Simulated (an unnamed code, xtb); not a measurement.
One start, two levels: H8O2Si3 (intended: SMILES O[SiH2][Si@H](O)[SiH3]), torsions set: O1-Si2-Si3-Si5 = -120 deg, H6-O1-Si2-Si3 = 0 deg, Si2-Si3-O4-H10 = -120 deg.

```xyz
13

O     -1.7522    -1.0119    -2.0159
Si    -0.1277    -0.5400    -1.7272
Si     0.2896    -0.6101     0.4658
O     -1.1181    -1.1202     1.3052
Si     0.8819     1.4274     1.1612
H     -2.1199    -1.2058    -1.1171
H      0.0827     0.8296    -2.2194
H      0.7816    -1.4602    -2.4258
H      1.3858    -1.5545     0.7260
H     -1.3330    -0.3706     1.9157
H      2.0837     1.8590     0.4324
H     -0.2173     2.3670     0.8954
H      1.1629     1.3902     2.6039
```
Charge 0, spin multiplicity 1.

With GFN2-xTB (xtb) the first stationary point (minimum) lies 15.6 kcal/mol below the start; the intended bonds are there; point group C1.

### Question
What does B3LYP (VWN5)/def2-TZVP, restricted as run in the unnamed code give from the same start?

### Answer
The same connectivity: the first stationary point (minimum) lies 11.6 kcal/mol below the start; the intended bonds are there; point group C1.
Bonds (Å): O1–Si2 1.659, O1–H6 0.962, Si2–Si3 2.362, Si2–H7 1.488, Si2–H8 1.481, Si3–O4 1.675, Si3–Si5 2.363, Si3–H9 1.493, O4–H10 0.961, Si5–H11 1.486, Si5–H12 1.484, Si5–H13 1.487; angles (°): Si2–O1–H6 117.0, O1–Si2–Si3 110.0, O1–Si2–H7 111.3, O1–Si2–H8 106.4, Si3–Si2–H7 109.5, Si3–Si2–H8 111.5, H7–Si2–H8 108.1, Si2–Si3–O4 102.7, Si2–Si3–Si5 114.7, Si2–Si3–H9 110.6, O4–Si3–Si5 112.2, O4–Si3–H9 109.9, Si5–Si3–H9 106.8, Si3–O4–H10 118.5 (the first ones only).  Bonds are judged by distance (1.2 times the sum of covalent radii, 1.32 for bridging hydrogen, 1.5 where pieces are held stiffly; atoms across a flat four-ring of two O, N, S or halogen bridges, and doubly bridged s-block atoms, are not joined).
